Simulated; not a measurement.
A made-up structure of CH4BClSi, closed shell:

```xyz
8
angstrom
C 0.2753 1.1714 -0.6010
Si 0.0935 0.2934 0.6345
B -0.3206 -1.2727 -0.0292
Cl -0.5188 -2.2114 1.1612
H 0.1662 0.8729 -1.7291
H 0.5013 2.0419 -0.3418
H 0.2477 0.7171 2.1708
H -0.4446 -1.6125 -1.2655
```

It is relaxed with PBE-D4/def2-SVP and then PBE0-D4/def2-TZVP. Atoms count as bonded within 1.22 times the sum of their covalent radii (H–H: 0.88 Å). The end point is not checked to be a true minimum.

Does its bonding change? (Judge from chemistry; the calculation decides.)

Computed: No: no bond forms or breaks.

Where it ends: The first stage lowers the energy by 4.47 eV in 11 steps. It ends as CH₄BClSi ([CH2][SiH][BH][Cl]):
C1  (0.348, 1.465, -0.665)
Si2  (0.097, 0.308, 0.577)
B3  (-0.387, -1.542, 0.077)
Cl4  (-0.656, -2.771, 1.280)
H5  (0.242, 1.188, -1.709)
H6  (0.616, 2.502, -0.491)
H7  (0.247, 0.708, 1.997)
H8  (-0.507, -1.859, -1.066)
(Å)

Labels in which every atom is bracketed show which atoms are joined, not bond orders.

For scale, one of the runs: PBE0-D4/def2-TZVP relaxation, 160 basis functions, launched by `dft run in.yaml --threads 2 --pin off --events-out ev --progress --plain --max-ram 4352MiB`. Hardware: 2 CPU threads of an Arm Neoverse V2, shared host. Wall time about 23 s.
